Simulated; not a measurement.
Numerical settings for neutral americium, [Rn] 5f7 7s2. All-electron calculation, scalar-relativistic Kohn-Sham, PBE, spin-polarised, spherical densities, finite nucleus; open shells are filled with parallel spins first (spin-orbit coupling, left out, can overturn this in heavy ions); Fermi nuclear charge, rms radius 5.9048 fm. Program: a radial shooting solver on a logarithmic mesh with Libxc functionals. The defaults (mesh step 0.008 in ln r, mesh end at 40 bohr or more with all orbitals vanishing there, Anderson mixing 0.5 over 9 steps, residual threshold near 1e-9 with the energy settled to 1e-9 hartree or 1e-11 of itself, here a cap of 61 iterations) give E = -30366.326 hartree and 7s at -3.579 eV in 15 iterations. Run on one thread of a shared host, so times are rough (Intel(R) Xeon(R) 6975P-C): 0.38 s of CPU time, 0.38 s wall, 15 iterations on 2440 mesh points. Changes against that run (0 stands for a change within the tolerance of the run):

setting,iterations,converged,E (mhartree),e(7s) (meV),CPU (s)
mesh step in ln r 0.03,15,yes,+0.0172,0,0.12
mesh step in ln r 0.12,2,no,diverged,-,0.01
mesh step in ln r 0.08,2,no,diverged,-,0.02
residual threshold 0.001,10,yes,0,+0.22,0.22
residual threshold 1e-16,61,no,0,0,0.5
mixing 0.2,19,yes,0,0,0.34
"linear mixing, mixing 0.2",61,no,-0.00123,0,0.88
"linear mixing, mixing 0.5",30,yes,0,0,0.44
mixing history 3,18,yes,0,0,0.3
iteration cap 5,5,no,+8.85,-13.7,0.12

No run marked as converged misses the energy by more than 1 mhartree. A mesh that ends early acts as a hard wall.
